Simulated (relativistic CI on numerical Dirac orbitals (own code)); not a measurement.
Line list: Electric-dipole lines, Fl¹⁰⁷⁺

Calculated at this level of theory: Dirac-Coulomb-Breit CI, separate exchange-only KLI orbitals for each configuration, model QED (radiative potential, 1s self-energy scaled to tabulated hydrogen-like ionisation energies up to Z = 110 and extrapolated), unscaled Slater integrals (own radial code, finite nucleus).

Configurations in the expansion (outside the closed core 1s2): 2s²2p³, 2s2p⁴, 2p⁵, 2s²2p²3s, 2s²2p²3p, 2s²2p²3d, 2p⁴3s, 2s2p³3s, 2p⁴3p, 2s²2p²4s, 2p⁴3d, 2s2p³3p, 2s²2p²4p, 2s²2p3s², 2s²2p²4d, 2s²2p²4f. Levels of other configurations are missing.

| λ vac (Å) | Lower | Upper | A (s⁻¹) | gf | Branching (%) |
| --- | --- | --- | --- | --- | --- |
| 0.2810 | 2s²2p³ ²P°3/2 [1] | 2s²2p²4d ²D5/2 [92] | 5.17e+15 | 3.67e-01 | n/a |
| 0.3451 | 2s²2p³ ²P°3/2 [1] | 2s²2p²3d ²P1/2 [55] | 1.20e+16 | 4.28e-01 | 93.1 |
| 0.3453 | 2s²2p³ ²P°3/2 [1] | 2s²2p²3d ²D3/2 [54] | 1.08e+16 | 7.69e-01 | 82.6 |
| 0.3453 | 2s²2p³ ²P°3/2 [1] | 2s²2p²3d ²D5/2 [53] | 1.35e+16 | 1.45e+00 | 95.1 |
| 0.3793 | 2s²2p³ ²D°5/2 [3] | 2s2p³3p ²F7/2 [131] | 4.28e+15 | 7.39e-01 | n/a |
| 0.3799 | 2s²2p³ ²P°3/2 [1] | 2s2p³3p ²D5/2 [37] | 4.38e+15 | 5.68e-01 | 99.3 |
| 0.3864 | 2s²2p³ ²D°5/2 [3] | 2s²2p²4d ²F7/2 [100] | 4.75e+15 | 8.51e-01 | n/a |
| 0.3875 | 2s²2p³ ²P°3/2 [1] | 2s²2p²4d ²D5/2 [27] | 2.87e+15 | 3.87e-01 | 75.2 |
| 0.5108 | 2s²2p³ ⁴S°3/2 [2] | 2s²2p²3d ⁴P5/2 [67] | 1.22e+16 | 2.87e+00 | 85.9 |
| 0.5109 | 2s²2p³ ²D°5/2 [3] | 2s²2p²3d ²F7/2 [68] | 1.44e+16 | 4.51e+00 | 100.0 |
| 0.5110 | 2s²2p³ ²D°5/2 [3] | 2s²2p²3d ⁴P5/2 [67] | 1.98e+15 | 4.65e-01 | 13.9 |
| 0.5112 | 2s²2p³ ⁴S°3/2 [2] | 2s²2p²3d ²P3/2 [66] | 5.79e+15 | 9.07e-01 | 90.2 |
| 0.5114 | 2s²2p³ ²D°5/2 [3] | 2s²2p²3d ²F5/2 [65] | 4.96e+15 | 1.17e+00 | 74.4 |
| 0.5128 | 2s²2p³ ²P°1/2 [4] | 2s²2p²3d ²P1/2 [70] | 8.95e+15 | 7.05e-01 | 91.1 |
| 0.5128 | 2s²2p³ ²P°3/2 [1] | 2s²2p²3d ²D5/2 [12] | 8.94e+15 | 2.11e+00 | 99.9 |
| 0.5129 | 2s²2p³ ²P°1/2 [4] | 2s²2p²3d ²D3/2 [69] | 8.90e+15 | 1.40e+00 | 90.7 |
| 0.9359 | 2s²2p³ ⁴S°3/2 [2] | 2s2p⁴ ²P1/2 [17] | 2.05e+15 | 5.38e-01 | 71.9 |
| 0.9369 | 2s²2p³ ²D°5/2 [3] | 2s2p⁴ ²D3/2 [16] | 1.93e+15 | 1.02e+00 | 68.3 |
| 0.9416 | 2s²2p³ ²P°3/2 [1] | 2s2p⁴ ²P3/2 [7] | 2.39e+15 | 1.27e+00 | 100.0 |
| 0.9417 | 2s²2p²3s ⁴P1/2 [8] | 2s2p³3s ²P°3/2 [39] | 1.43e+15 | 7.62e-01 | 54.3 |
| 0.9426 | 2s²2p²3p ²P°3/2 [10] | 2s2p³3p ²P3/2 [61] | 1.53e+15 | 8.13e-01 | 63.7 |
| 0.9443 | 2s²2p²3p ²P°1/2 [9] | 2s2p³3p ²D3/2 [41] | 1.56e+15 | 8.33e-01 | 37.3 |
| 0.9452 | 2s²2p²3p ²P°3/2 [10] | 2s2p³3p ²D5/2 [60] | 1.55e+15 | 1.25e+00 | 62.2 |
| 0.9460 | 2s2p⁴ ²P3/2 [7] | 2p⁵ ²P°3/2 [18] | 2.37e+15 | 1.27e+00 | 66.5 |
| 0.9483 | 2s²2p³ ²D°5/2 [3] | 2s2p⁴ ²D5/2 [15] | 1.11e+15 | 8.94e-01 | 92.9 |
| 0.9499 | 2s²2p³ ⁴S°3/2 [2] | 2s2p⁴ ⁴P3/2 [14] | 1.13e+15 | 6.13e-01 | 93.9 |
| 1.4234 | 2s²2p²3p ²F°7/2 [43] | 2s²2p²4d ²G9/2 [96] | 9.25e+14 | 2.81e+00 | n/a |
| 1.4297 | 2s²2p²3p ²P°3/2 [10] | 2s²2p²4d ²D5/2 [27] | 9.28e+14 | 1.71e+00 | 24.3 |
| 1.4462 | 2s²2p²3d ⁴F5/2 [49] | 2s²2p²4f ⁴G°7/2 [104] | 1.31e+15 | 3.29e+00 | n/a |
| 1.4469 | 2s²2p²3d ²G7/2 [51] | 2s²2p²4f ²H°9/2 [108] | 1.90e+15 | 5.96e+00 | n/a |
| 1.4474 | 2s²2p²3d ⁴F3/2 [50] | 2s²2p²4f ⁴G°5/2 [102] | 1.53e+15 | 2.89e+00 | n/a |
| 1.4500 | 2s²2p²3d ²D3/2 [11] | 2s²2p²4f ²F°5/2 [28] | 1.88e+15 | 3.56e+00 | 91.8 |
| 1.4505 | 2s²2p²3d ²D5/2 [53] | 2s²2p²4f ²G°7/2 [107] | 1.14e+15 | 2.87e+00 | n/a |
| 1.5467 | 2s²2p²3d ²G9/2 [64] | 2s²2p²4f ²H°11/2 [118] | 1.88e+15 | 8.10e+00 | n/a |
| 1.5469 | 2s²2p²3d ⁴D7/2 [63] | 2s²2p²4f ⁴G°9/2 [114] | 1.56e+15 | 5.59e+00 | n/a |
| 1.5542 | 2s²2p²3d ²D5/2 [12] | 2s²2p²4f ²F°7/2 [32] | 1.87e+15 | 5.43e+00 | 95.0 |
| 1.5550 | 2s²2p²3d ²F7/2 [68] | 2s²2p²4f ²G°9/2 [117] | 1.35e+15 | 4.89e+00 | n/a |
| 3.2343 | 2s²2p²3s ⁴P1/2 [8] | 2s²2p²3p ²P°3/2 [10] | 1.90e+14 | 1.19e+00 | 90.0 |
| 3.2467 | 2s²2p²3p ²F°5/2 [31] | 2s²2p²3d ²G7/2 [51] | 1.38e+14 | 1.74e+00 | 22.6 |
| 3.2473 | 2s²2p²3s ⁴P3/2 [23] | 2s²2p²3p ⁴D°5/2 [42] | 1.79e+14 | 1.70e+00 | 80.9 |
| 3.2480 | 2s2p³3s ⁴P°5/2 [34] | 2s2p³3p ⁴D7/2 [56] | 1.86e+14 | 2.36e+00 | 90.5 |
| 3.2506 | 2s²2p²3s ²D5/2 [24] | 2s²2p²3p ²F°7/2 [43] | 1.86e+14 | 2.36e+00 | 84.2 |
| 3.2736 | 2s²2p²3p ²P°1/2 [9] | 2s²2p²3d ²D3/2 [11] | 1.36e+14 | 8.77e-01 | 8.3 |
| 7.9324 | 2s²2p²4s ⁴P1/2 [19] | 2s²2p²4p ²P°3/2 [21] | 4.45e+13 | 1.68e+00 | 18.5 |
| 8.0277 | 2s²2p²4p ²P°1/2 [20] | 2s²2p²4d ²D3/2 [22] | 3.92e+13 | 1.51e+00 | 3.2 |

Terms are leading LS components. Brackets give the number of a level in order of energy, since labels repeat. The list gives strong lines, with weight on those to low levels, without lines whose two gauges differ by over a factor of 2.5, among the lowest 152 of 289 levels, so that lines to higher ones, which can be the strongest, are missing. Levels whose partners in the same complex of configurations lie outside the list can be far off, and so can their lines. Rates are taken at the computed energies, electric ones in the length gauge.

At this charge energies of transitions that change n are usually good to better than 1 %, and those within a shell (Δn = 0) to a few per cent.

LS names give the leading component of a level, which can be under half, so a name can repeat, a term be missing and a line seem to break the LS rules.

The run behind this took 0.7 s of wall time on one thread (processor not recorded).
